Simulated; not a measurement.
Species: C3H9Ga, SMILES `[CH3][Ga]([CH3])[CH3]` (charge 0, multiplicity 1).

**Question.** Give a relaxed geometry from PBE0-D3(BJ)/def2-SVP run with an electronic-structure code.

**Answer.** the end point of this relaxation (outside a Z-matrix the atoms follow the SMILES, hydrogens last).
Bonds (Å): C1–Ga2 1.975, C1–H5 1.100, C1–H6 1.104, C1–H7 1.102, Ga2–C3 1.975, Ga2–C4 1.975, C3–H8 1.102, C3–H9 1.104, C3–H10 1.100, C4–H11 1.100, C4–H12 1.102, C4–H13 1.103. Bond angles (°): Ga2–C1–H5 112.9, Ga2–C1–H6 109.2, Ga2–C1–H7 111.4, H5–C1–H6 107.6, H5–C1–H7 108.8, H6–C1–H7 106.6, C1–Ga2–C3 120.1, C1–Ga2–C4 119.7, C3–Ga2–C4 120.2, Ga2–C3–H8 111.3, Ga2–C3–H9 109.2, Ga2–C3–H10 113.0, H8–C3–H9 106.6, H8–C3–H10 108.8, H9–C3–H10 107.7, Ga2–C4–H11 113.2, Ga2–C4–H12 110.5, Ga2–C4–H13 109.9, H11–C4–H12 108.5, H11–C4–H13 108.1, H12–C4–H13 106.4.
